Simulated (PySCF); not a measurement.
Dipole moment of molecules with a metal or metalloid centre, at PBE and at B3LYP.

Values in D, from PySCF. Where two bases are given, the first is that of PBE. B3LYP is a level with its own limits.

| system | basis | PBE | B3LYP | PBE − B3LYP |
|---|---|---|---|---|
| Si(GeH3)3(OH) singlet | def2-TZVP | 1.36 | 1.39 | -0.02 |
| silanone singlet | def2-TZVP | 3.43 | 3.73 | -0.30 |
| Si(H)(OMe)2(OEt) singlet | def2-SVP | 0.51 | 0.62 | -0.11 |
| Si(CF3)2(H)(Me) singlet | def2-TZVP | 2.67 | 2.90 | -0.23 |
| Si(NMe2)(SiH3) singlet | def2-TZVP | 2.93 | 2.79 | 0.14 |
| Ga(H)(OSiH3)2 singlet | def2-TZVP | 1.03 | 1.01 | 0.02 |
| Si(F)3(Br) singlet | def2-TZVP | 0.95 | 1.02 | -0.07 |
| Ga(I)2(Me) singlet | def2-TZVP | 2.12 | 2.17 | -0.05 |
| In(F)3(SH2) singlet | def2-TZVP | 4.20 | 4.26 | -0.06 |
| Ga(Cl)(Br)(Me) singlet | def2-TZVP | 2.67 | 2.73 | -0.06 |
| In(I)3 singlet | def2-TZVP | 0.01 | 0.01 | 0.00 |
| Ge(H)3(NHiPr) singlet | def2-TZVP | 0.90 | 0.89 | 0.01 |
| Al(H)2(SMe) singlet | def2-TZVP | 1.47 | 1.46 | 0.01 |
| C[Si](O)(O)[Si](C)(O)O singlet | def2-SVP | 0.25 | 0.38 | -0.13 |
| Al(Me)2(Et) singlet | def2-TZVP | 0.09 | 0.08 | 0.00 |
| Ge(Me)3(OEt) singlet | def2-SVP | 1.27 | 1.34 | -0.07 |
| C[SiH](C)[O][GeH3] singlet | def2-TZVP | 0.90 | 0.93 | -0.03 |
| silacyclobutane singlet | def2-TZVP | 0.57 | 0.46 | 0.11 |
| B(Cl)(Et)(Vi) singlet | def2-TZVP | 1.86 | 1.97 | -0.10 |
| Hf(Cl)4 singlet | def2-TZVP | 0.00 | 0.00 | 0.00 |
| Cd(Et)2 singlet | def2-TZVP | 0.66 | 0.86 | -0.21 |
| Al(Me)(F)2 singlet | def2-TZVP | 2.32 | 2.35 | -0.03 |
| In(OH)(OMe)(OEt) singlet | def2-TZVP | 1.66 | 1.78 | -0.11 |
| Te(GeH3)2 singlet | def2-TZVP | 0.73 | 0.76 | -0.03 |

The mean difference from B3LYP is -0.06 D (median -0.04) and the mean absolute one 0.08 D (median 0.06); PBE lies above in 6 and below in 18 of 24 cases. It is closest for Hf(Cl)4 singlet (0.00), Al(Me)2(Et) singlet (0.00), In(I)3 singlet (0.00) and furthest off for silanone singlet (-0.30), Si(CF3)2(H)(Me) singlet (-0.23), Cd(Et)2 singlet (-0.21).
